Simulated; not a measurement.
Neutral hassium inside a hard spherical wall (all orbitals vanish at R), configuration held at [Rn] 5f14 6d6 7s2 and not refilled when levels cross. Calculated with a radial shooting solver on a logarithmic mesh with Libxc functionals: scalar-relativistic Kohn-Sham, LDA (Slater exchange, VWN5 correlation), spin-polarised, spherical densities, point nucleus; open shells are filled with parallel spins first (spin-orbit coupling, left out, can overturn this in heavy ions). Eigenvalues in eV for spin up, with the zero of energy where the potential of the charges vanishes at infinity; a dash marks a level that is unbound or too diffuse for the functional's potential to be trusted. A positive occupied level is held by the wall or, in an anion where self-interaction has pushed it up, behind a barrier. The pressure on the wall is -dE/dV.

| R (bohr) | E (hartree) | kinetic (hartree) | e(6p) | e(5f) | e(7s) | e(6d) | e(7p, empty) | e(7d, empty) | pressure (GPa) |
|---|---|---|---|---|---|---|---|---|---|
| free | -42604.5510 | 55418.770 | -47.928 | -42.994 | -8.585 | -6.073 | -1.388 | - | 0 |
| 20 | -42604.5510 | 55418.770 | -47.928 | -42.994 | -8.585 | -6.073 | -1.388 | 0.927 | < 0.0001 |
| 15 | -42604.5510 | 55418.770 | -47.928 | -42.994 | -8.585 | -6.073 | -1.385 | 1.441 | < 0.0001 |
| 12 | -42604.5509 | 55418.770 | -47.927 | -42.993 | -8.584 | -6.072 | -1.363 | 2.083 | 0.000167 |
| 8 | -42604.5491 | 55418.790 | -47.819 | -42.883 | -8.501 | -5.977 | -0.952 | 4.821 | 0.0939 |
| 6 | -42604.5206 | 55419.019 | -46.990 | -42.018 | -7.802 | -5.243 | 0.808 | 10.271 | 2.78 |
| 4 | -42603.9947 | 55421.875 | -41.062 | -35.525 | -1.109 | 0.447 | 13.052 | 34.291 | 124 |
| 3.5 | -42603.3291 | 55424.971 | -36.869 | -30.731 | 5.284 | 5.062 | 23.702 | 51.462 | 378 |

Time and hardware: 8 timed runs behind this needed 0.26 to 0.3 s of wall time each (median 0.28 s), on one thread (processor not recorded).
